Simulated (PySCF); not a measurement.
## Substituent effects on chemical shifts

Parent skeleton `[SiH3:1][CH2:2][CH:3]=[CH:4][Cl:5]`; one hydrogen on atom 1 is replaced by X. Hydrogens on one atom are averaged.

Non-relativistic Hamiltonian, a single conformation, no solvent, one averaged value for each set of equivalent atoms. GFN2-xTB geometry; shieldings: GIAO PBE0/pcSseg-1; PySCF 2.14.0 with density-fitted response routines.

Shifts are taken against calculated references (same method and geometry level): 29Si, 13C, 1H against TMS; HCl for 35Cl.

Parent (X = H): Si1 -75.9, C2 13.2, C3 136.6, C4 129.3, Cl5 176.9, H(Si1) 3.85, H(C2) 2.03, H(C3) 6.12, H(C4) 6.06 ppm. Effects are Δδ = δ(X) − δ(H), positive for deshielding.

(1) Order these by the shift of C3, most shielded first.
A. X = CH2SiH3
B. X = 2-thienyl
C. X = COOCH3

(2) Order these by the shift of H(C2), most shielded first.
A. X = NMe2
B. X = CH2SiH3
C. X = propynyl

(3) Order these by the shift of H(C3), most shielded first.
A. X = propynyl
B. X = 2-thienyl
C. X = F

Results:

(1) C (-3.1 ppm), B (-1.0 ppm), A (+0.7 ppm).

(2) C (-0.30 ppm), B (+0.01 ppm), A (+0.21 ppm).

(3) B (-0.29 ppm), A (-0.11 ppm), C (+0.21 ppm).

Time and hardware: 10 timed runs behind this (PBE0/pcSseg-1 NMR shielding; inputs of 12 to 20 atoms) took 23 s to 2.4 min of wall time each (median 47 s), on one thread of Intel Xeon at 2.5 GHz or Intel Xeon at 2.6 GHz. The hosts were shared, so the times are rough.
